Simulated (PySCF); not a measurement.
PySCF input for CCl, SMILES Cl[C] (connectivity only; charge and spin as stated), neutral, multiplicity 2, PBE/def2-TZVPD. Geometry: r2SCAN-D4/def2-TZVPD.

```python
import numpy as np
from pyscf import gto, scf, dft, lo
from pyscf.data import radii
from pyscf.prop.polarizability import uks as pol

mol = gto.M(
    atom='''
    C     0.00000000    0.00000000   -1.22137248
    Cl    0.00000000    0.00000000    0.43107264
    ''',
    basis='def2-TZVPD',
    charge=0,
    spin=1,
    max_memory=1600,
    verbose=4,
)
mf = dft.UKS(mol, xc='pbe').density_fit(auxbasis='def2-universal-jkfit')
mf.grids.level = 3
mf.conv_tol = 1e-10
mf.max_cycle = 100
mf.kernel()
fine, coarse = mf.grids, dft.Grids(mol).set(level=1).build(with_non0tab=True)
for _ in range(3):  # follow internal instabilities
    mf.grids = coarse
    mo, _, stable, _ = mf.stability(return_status=True, nroots=4)
    mf.grids = fine
    if stable:
        break
    mf.kernel(mf.make_rdm1(mo, mf.mo_occ))
mf.analyze()

# [left out here: the lines that compute and print the populations, bond orders and multipoles]
```

Log of the run:

```
PySCF version 2.14.0

[INPUT] verbose = 4
[INPUT] num. atoms = 2
[INPUT] num. electrons = 23
[INPUT] charge = 0
[INPUT] spin (= nelec alpha-beta = 2S) = 1
[INPUT] symmetry False subgroup None
[INPUT] Mole.unit = angstrom
[INPUT] Symbol           X                Y                Z      unit          X                Y                Z       unit  Magmom
[INPUT]  1 C      0.000000000000   0.000000000000  -1.221372480000 AA    0.000000000000   0.000000000000  -2.308059483281 Bohr   0.0
[INPUT]  2 Cl     0.000000000000   0.000000000000   0.431072640000 AA    0.000000000000   0.000000000000   0.814609229393 Bohr   0.0

nuclear repulsion = 32.6643680086876
number of shells = 29
number of NR pGTOs = 124
number of NR cGTOs = 83
basis = def2-TZVPD
ecp = {}


[settings echo left out]
init E= -498.048045209023

WARN: alpha nocc = 12  HOMO -0.146091475287482 >= LUMO -0.146091475287478

  beta  nocc = 11  HOMO = -0.315938394681254  LUMO = -0.146091475287494

WARN: HOMO -0.146091475287482 >= LUMO -0.146091475287494

cycle= 1 E= -497.924141773965  delta_E= 0.124  |g|= 0.108  |ddm|= 0.873
  alpha nocc = 12  HOMO = -0.186915511933409  LUMO = -0.124249611752084
  beta  nocc = 11  HOMO = -0.301714874038773  LUMO = -0.163434495923116
  HOMO = -0.186915511933  LUMO = -0.163434495923  gap/eV = 0.63895
cycle= 2 E= -497.928304046751  delta_E= -0.00416  |g|= 0.0588  |ddm|= 0.137
  alpha nocc = 12  HOMO = -0.172335389503544  LUMO = -0.104528371892389
  beta  nocc = 11  HOMO = -0.290177970372469  LUMO = -0.146279123649911
  HOMO = -0.172335389504  LUMO = -0.14627912365  gap/eV = 0.70903
cycle= 3 E= -497.927392746919  delta_E= 0.000911  |g|= 0.0681  |ddm|= 0.0789
  alpha nocc = 12  HOMO = -0.178659315541739  LUMO = -0.10916967734039
  beta  nocc = 11  HOMO = -0.297403355827552  LUMO = -0.151844928720482
  HOMO = -0.178659315542  LUMO = -0.15184492872  gap/eV = 0.72966
cycle= 4 E= -497.930073887622  delta_E= -0.00268  |g|= 0.0115  |ddm|= 0.0529
  alpha nocc = 12  HOMO = -0.180875898762461  LUMO = -0.108880351657238
  beta  nocc = 11  HOMO = -0.297922778729532  LUMO = -0.152773991010374
  HOMO = -0.180875898762  LUMO = -0.15277399101  gap/eV = 0.76469
cycle= 5 E= -497.930152078888  delta_E= -7.82e-05  |g|= 0.00263  |ddm|= 0.0109
  alpha nocc = 12  HOMO = -0.180202772498451  LUMO = -0.10787801169803
  beta  nocc = 11  HOMO = -0.29708735729751  LUMO = -0.151939215773858
  HOMO = -0.180202772498  LUMO = -0.151939215774  gap/eV = 0.76909
cycle= 6 E= -497.93015547628  delta_E= -3.4e-06  |g|= 0.000914  |ddm|= 0.00309
  alpha nocc = 12  HOMO = -0.180278322269237  LUMO = -0.107851921807068
  beta  nocc = 11  HOMO = -0.297153121338244  LUMO = -0.15195281407459
  HOMO = -0.180278322269  LUMO = -0.151952814075  gap/eV = 0.77078
cycle= 7 E= -497.930155905629  delta_E= -4.29e-07  |g|= 0.000139  |ddm|= 0.000664
  alpha nocc = 12  HOMO = -0.180306564969519  LUMO = -0.107876297714828
  beta  nocc = 11  HOMO = -0.297204461399158  LUMO = -0.1519634279725
  HOMO = -0.18030656497  LUMO = -0.151963427973  gap/eV = 0.77126
cycle= 8 E= -497.930155919528  delta_E= -1.39e-08  |g|= 6.52e-05  |ddm|= 0.000234
  alpha nocc = 12  HOMO = -0.180302371832954  LUMO = -0.107868483086961
  beta  nocc = 11  HOMO = -0.297193343361087  LUMO = -0.151946449282843
  HOMO = -0.180302371833  LUMO = -0.151946449283  gap/eV = 0.77160
cycle= 9 E= -497.930155923111  delta_E= -3.58e-09  |g|= 1.09e-05  |ddm|= 9.61e-05
  alpha nocc = 12  HOMO = -0.180302590571501  LUMO = -0.107867764802641
  beta  nocc = 11  HOMO = -0.297193275970482  LUMO = -0.151942920346627
  HOMO = -0.180302590572  LUMO = -0.151942920347  gap/eV = 0.77171
cycle= 10 E= -497.930155923247  delta_E= -1.35e-10  |g|= 2.79e-06  |ddm|= 1.98e-05
  alpha nocc = 12  HOMO = -0.18030257492139  LUMO = -0.107867733786378
  beta  nocc = 11  HOMO = -0.297193066254611  LUMO = -0.15194266852706
  HOMO = -0.180302574921  LUMO = -0.151942668527  gap/eV = 0.77171
cycle= 11 E= -497.930155923254  delta_E= -7.73e-12  |g|= 5.02e-07  |ddm|= 3.19e-06
  alpha nocc = 12  HOMO = -0.18030265781906  LUMO = -0.107867792769849
  beta  nocc = 11  HOMO = -0.297193151065436  LUMO = -0.151942730129313
  HOMO = -0.180302657819  LUMO = -0.151942730129  gap/eV = 0.77171
Extra cycle  E= -497.930155923252  delta_E= 2.5e-12  |g|= 1.43e-06  |ddm|= 1.37e-06
converged SCF energy = -497.930155923252  <S^2> = 0.75384617  2S+1 = 2.0038425
tot grids = 11496
uhf_internal: lowest eigs of H = [3.61072770e-06 1.28828357e-01 3.11646604e-01 3.14225821e-01]
<class 'pyscf.df.df_jk.DFUKS'> wavefunction is stable in the internal stability analysis
**** SCF Summaries ****
Total Energy =                        -497.930155923251789
Nuclear Repulsion Energy =              32.664368008687632
One-electron Energy =                 -750.235767410919721
Two-electron Energy =                  219.641243478980243
Two-electron Coulomb Energy =          252.918275793822318
DFT Exchange-Correlation Energy =      -33.277032314842060
[...]
MO #78  energy= 4.02792890138057   | 4.04363787038112   occ= 0 | 0
MO #79  energy= 10.6087258369174   | 10.608915115663    occ= 0 | 0
MO #80  energy= 10.613208352672    | 10.618356724455    occ= 0 | 0
MO #81  energy= 11.0010016943445   | 11.0024875831082   occ= 0 | 0
MO #82  energy= 21.3315346171694   | 21.3474950653887   occ= 0 | 0
MO #83  energy= 25.6108318008091   | 25.612576839527    occ= 0 | 0

To work with the spin densities directly, `use mulliken_meta_spin()` only printing them here.

 ** Mulliken spin pop alpha/beta on meta-lowdin orthogonal AOs **
 ** Mulliken Spin Density (per AO)  **
spin_pop of  0 C 1s       -0.00001
spin_pop of  0 C 2s        0.01604
spin_pop of  0 C 3s       -0.00108
spin_pop of  0 C 4s       -0.00005
spin_pop of  0 C 5s       -0.00000
spin_pop of  0 C 6s        0.00000
spin_pop of  0 C 2px       0.05323
spin_pop of  0 C 2py       0.82276
spin_pop of  0 C 2pz      -0.00134
spin_pop of  0 C 3px       0.00019
spin_pop of  0 C 3py       0.00417
spin_pop of  0 C 3pz      -0.00012
spin_pop of  0 C 4px       0.00002
spin_pop of  0 C 4py       0.00011
spin_pop of  0 C 4pz       0.00000
spin_pop of  0 C 3dxy     -0.00008
spin_pop of  0 C 3dyz      0.00175
spin_pop of  0 C 3dz^2     0.00042
spin_pop of  0 C 3dxz      0.00021
spin_pop of  0 C 3dx2-y2   -0.00046
spin_pop of  0 C 4dxy     -0.00000
spin_pop of  0 C 4dyz      0.00001
spin_pop of  0 C 4dz^2     0.00004
spin_pop of  0 C 4dxz      0.00000
spin_pop of  0 C 4dx2-y2   -0.00000
spin_pop of  0 C 5dxy     -0.00000
spin_pop of  0 C 5dyz      0.00152
spin_pop of  0 C 5dz^2     0.00001
spin_pop of  0 C 5dxz      0.00007
spin_pop of  0 C 5dx2-y2   -0.00000
spin_pop of  0 C 4f-3     -0.00001
spin_pop of  0 C 4f-2     -0.00000
spin_pop of  0 C 4f-1      0.00017
spin_pop of  0 C 4f+0     -0.00016
spin_pop of  0 C 4f+1     -0.00003
spin_pop of  0 C 4f+2     -0.00002
spin_pop of  0 C 4f+3     -0.00001
spin_pop of  1 Cl 1s       -0.00000
spin_pop of  1 Cl 2s       -0.00000
spin_pop of  1 Cl 3s       -0.00010
spin_pop of  1 Cl 4s       -0.00006
spin_pop of  1 Cl 5s       -0.00010
spin_pop of  1 Cl 6s       -0.00006
spin_pop of  1 Cl 2px      -0.00000
spin_pop of  1 Cl 2py       0.00001
spin_pop of  1 Cl 2pz      -0.00000
spin_pop of  1 Cl 3px      -0.01400
spin_pop of  1 Cl 3py       0.10989
spin_pop of  1 Cl 3pz      -0.01225
spin_pop of  1 Cl 4px       0.00007
spin_pop of  1 Cl 4py       0.00076
spin_pop of  1 Cl 4pz      -0.00003
spin_pop of  1 Cl 5px       0.00001
spin_pop of  1 Cl 5py       0.00018
spin_pop of  1 Cl 5pz      -0.00000
spin_pop of  1 Cl 6px       0.00000
spin_pop of  1 Cl 6py       0.00013
spin_pop of  1 Cl 6pz      -0.00007
spin_pop of  1 Cl 7px       0.00000
spin_pop of  1 Cl 7py       0.00002
spin_pop of  1 Cl 7pz      -0.00002
spin_pop of  1 Cl 3dxy     -0.00001
spin_pop of  1 Cl 3dyz      0.01606
spin_pop of  1 Cl 3dz^2    -0.00039
spin_pop of  1 Cl 3dxz      0.00054
spin_pop of  1 Cl 3dx2-y2   -0.00005
spin_pop of  1 Cl 4dxy     -0.00000
spin_pop of  1 Cl 4dyz      0.00075
spin_pop of  1 Cl 4dz^2     0.00000
spin_pop of  1 Cl 4dxz      0.00003
spin_pop of  1 Cl 4dx2-y2   -0.00000
spin_pop of  1 Cl 5dxy     -0.00000
spin_pop of  1 Cl 5dyz      0.00131
spin_pop of  1 Cl 5dz^2    -0.00001
spin_pop of  1 Cl 5dxz      0.00005
spin_pop of  1 Cl 5dx2-y2   -0.00000
spin_pop of  1 Cl 4f-3     -0.00001
spin_pop of  1 Cl 4f-2     -0.00000
spin_pop of  1 Cl 4f-1      0.00003
spin_pop of  1 Cl 4f+0     -0.00002
spin_pop of  1 Cl 4f+1      0.00000
spin_pop of  1 Cl 4f+2     -0.00001
spin_pop of  1 Cl 4f+3     -0.00001
 ** Mulliken Spin Density (per atom)  **
spin density of  0 C =      0.89734
spin density of  1 Cl =      0.10266
 ** Mulliken pop alpha/beta on meta-lowdin orthogonal AOs **
 ** Mulliken pop       alpha | beta **
pop of  0 C 1s        0.99993 | 0.99994
pop of  0 C 2s        0.91992 | 0.90388
pop of  0 C 3s        0.00951 | 0.01059
pop of  0 C 4s        0.00026 | 0.00031
pop of  0 C 5s        0.00002 | 0.00002
pop of  0 C 6s        0.00009 | 0.00009
pop of  0 C 2px       0.19885 | 0.14562
pop of  0 C 2py       0.93904 | 0.11628
pop of  0 C 2pz       0.47183 | 0.47317
pop of  0 C 3px       0.00055 | 0.00035
pop of  0 C 3py       0.00442 | 0.00025
pop of  0 C 3pz       0.00183 | 0.00195
pop of  0 C 4px       0.00009 | 0.00007
pop of  0 C 4py       0.00015 | 0.00004
pop of  0 C 4pz       0.00040 | 0.00040
pop of  0 C 3dxy      0.00001 | 0.00009
pop of  0 C 3dyz      0.00308 | 0.00133
pop of  0 C 3dz^2     0.00483 | 0.00441
pop of  0 C 3dxz      0.00174 | 0.00154
pop of  0 C 3dx2-y2    0.00004 | 0.00050
pop of  0 C 4dxy      0.00000 | 0.00000
pop of  0 C 4dyz      0.00001 | 0.00000
pop of  0 C 4dz^2     0.00022 | 0.00018
pop of  0 C 4dxz      0.00000 | 0.00000
pop of  0 C 4dx2-y2    0.00000 | 0.00000
pop of  0 C 5dxy      0.00000 | 0.00000
pop of  0 C 5dyz      0.00173 | 0.00021
pop of  0 C 5dz^2     0.00002 | 0.00001
pop of  0 C 5dxz      0.00032 | 0.00025
pop of  0 C 5dx2-y2    0.00000 | 0.00000
pop of  0 C 4f-3      0.00000 | 0.00001
pop of  0 C 4f-2      0.00000 | 0.00000
pop of  0 C 4f-1      0.00035 | 0.00018
pop of  0 C 4f+0      0.00053 | 0.00069
pop of  0 C 4f+1      0.00013 | 0.00016
pop of  0 C 4f+2      0.00000 | 0.00002
pop of  0 C 4f+3      0.00000 | 0.00001
pop of  1 Cl 1s        0.99999 | 0.99999
pop of  1 Cl 2s        0.99981 | 0.99981
pop of  1 Cl 3s        0.91756 | 0.91766
pop of  1 Cl 4s        0.00418 | 0.00424
pop of  1 Cl 5s        0.00069 | 0.00079
pop of  1 Cl 6s        0.00021 | 0.00027
pop of  1 Cl 2px       0.99994 | 0.99994
pop of  1 Cl 2py       0.99995 | 0.99995
pop of  1 Cl 2pz       0.99994 | 0.99994
pop of  1 Cl 3px       0.83466 | 0.84867
pop of  1 Cl 3py       0.98857 | 0.87867
pop of  1 Cl 3pz       0.65697 | 0.66921
pop of  1 Cl 4px       0.00098 | 0.00092
pop of  1 Cl 4py       0.00142 | 0.00066
pop of  1 Cl 4pz       0.00488 | 0.00491
pop of  1 Cl 5px       0.00006 | 0.00005
pop of  1 Cl 5py       0.00022 | 0.00004
pop of  1 Cl 5pz       0.00034 | 0.00034
pop of  1 Cl 6px       0.00003 | 0.00002
pop of  1 Cl 6py       0.00016 | 0.00003
pop of  1 Cl 6pz       0.00005 | 0.00011
pop of  1 Cl 7px       0.00001 | 0.00000
pop of  1 Cl 7py       0.00003 | 0.00000
pop of  1 Cl 7pz       0.00002 | 0.00004
pop of  1 Cl 3dxy      0.00000 | 0.00001
pop of  1 Cl 3dyz      0.01823 | 0.00217
pop of  1 Cl 3dz^2     0.00519 | 0.00558
pop of  1 Cl 3dxz      0.00275 | 0.00221
pop of  1 Cl 3dx2-y2    0.00001 | 0.00006
pop of  1 Cl 4dxy      0.00000 | 0.00000
pop of  1 Cl 4dyz      0.00075 | 0.00000
pop of  1 Cl 4dz^2     0.00001 | 0.00000
pop of  1 Cl 4dxz      0.00003 | 0.00000
pop of  1 Cl 4dx2-y2    0.00000 | 0.00000
pop of  1 Cl 5dxy      0.00000 | 0.00000
pop of  1 Cl 5dyz      0.00134 | 0.00002
pop of  1 Cl 5dz^2     0.00015 | 0.00016
pop of  1 Cl 5dxz      0.00008 | 0.00002
pop of  1 Cl 5dx2-y2    0.00000 | 0.00000
pop of  1 Cl 4f-3      0.00000 | 0.00001
pop of  1 Cl 4f-2      0.00000 | 0.00000
pop of  1 Cl 4f-1      0.00018 | 0.00015
pop of  1 Cl 4f+0      0.00057 | 0.00058
pop of  1 Cl 4f+1      0.00015 | 0.00015
pop of  1 Cl 4f+2      0.00000 | 0.00001
pop of  1 Cl 4f+3      0.00000 | 0.00001
In total            12.00000 | 11.00000
 [note: PySCF takes these on meta-Lowdin orbitals]
 ** Mulliken atomic charges   ( Nelec_alpha | Nelec_beta ) **
charge of  0C =     -0.22246  (     3.55990      2.66256 )
charge of  1Cl =      0.22246  (     8.44010      8.33744 )
Dipole moment(X, Y, Z, Debye): -0.00000,  0.00000,  1.56934
Mulliken charges [-0.0371  0.0371] spin [0.8833 0.1167]
lowdin charges [-0.491  0.491] spin [0.7784 0.2216]
meta_lowdin charges [-0.2225  0.2225] spin [0.8973 0.1027]
bond order C1-Cl2: Mayer 1.538, Wiberg (Lowdin) 3.373
dipole / D [-0.      0.      1.5693] traceless quadrupole (Buckingham) / D A [[ 2.3574 -0.5379  0.    ]
 [-0.5379 -0.1548 -0.    ]
 [ 0.     -0.     -2.2026]]
ESP charges [-0.192  0.192]
Isotropic polarizability 27.4550349228
Polarizability anisotropy 15.1019453971
```

The run converged. CCl is a ²Π radical, and this single determinant puts the unpaired electron in one of the two degenerate π* orbitals (here mostly along y), so the density is not cylindrically symmetric. The xx, yy and xy components of the quadrupole depend on that orbital's arbitrary orientation about the bond; the zz component does not.

Cost: about 16 core-seconds (a rough figure).
